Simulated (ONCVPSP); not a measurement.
## Building the ONCV potential for Pm (LDA (Perdew-Wang 92), scalar-relativistic).

Input for ONCVPSP 4.0.1:

```
# ATOM AND REFERENCE CONFIGURATION
# atsym  z   nc   nv     iexc    psfile
  Pm 61.00    9    4  -001012      upf
#
#   n    l    f
    1    0    2.00
    2    0    2.00
    2    1    6.00
    3    0    2.00
    3    1    6.00
    3    2   10.00
    4    0    2.00
    4    1    6.00
    4    2   10.00
    4    3    5.00
    5    0    2.00
    5    1    6.00
    6    0    0.50
#
# PSEUDOPOTENTIAL AND OPTIMIZATION
# lmax
    3
#
#   l,   rc,      ep,       ncon, nbas, qcut
    0    2.00    0.00    4    6    7.80
    1    2.65    0.00    4    8    5.40
    2    2.25    0.43    4    8    4.50
    3    1.30    0.00    3    8   10.90
#
# LOCAL POTENTIAL
# lloc, lpopt,  rc(5),   dvloc0
    4    2    1.20    0.00
#
# VANDERBILT-KLEINMAN-BYLANDER PROJECTORs
# l, nproj, debl
    0    2    2.90
    1    2    3.50
    2    1    3.90
    3    1    0.30
#
# MODEL CORE CHARGE
# icmod, fcfact, rcfact
    3    5.75    1.20
#
# LOG DERIVATIVE ANALYSIS
# epsh1, epsh2, depsh
   -3.00    5.00    0.02
#
# OUTPUT GRID
# rlmax, drl
    6.00    0.01
#
# TEST CONFIGURATIONS
# ncnf
    4
# nvcnf
#   n    l    f
    4
    4    3    5.00
    5    0    2.00
    5    1    6.00
    6    0    2.00
#
    4
    4    3    5.00
    5    0    2.00
    5    1    6.00
    6    0    1.00
#
    4
    4    3    5.00
    5    0    2.00
    5    1    6.00
    6    0    0.00
#
    4
    4    3    5.00
    5    0    2.00
    5    1    6.00
    6    0    1.50
#
```

Command:

```bash
oncvpsp.x < Pm.dat > Pm.out
```

Resulting log (shortened: citation, most of the input echo, consistency checks and plot data are left out):

```
ONCVPSP  (Optimized Norm-Conservinng Vanderbilt PSeudopotential)
scalar-relativistic version 4.0.1

test_data: must have ncon+3 <= nbas <= ncon+5, l=   0
 for nproj=2
ERROR: test_data found   1 ERROR; stopping
```

The run stopped because the input breaks a rule of the program on the basis size: nbas must lie between ncon + 3 and ncon + 5.

The run took about 0.01 s on one core of a shared server CPU.
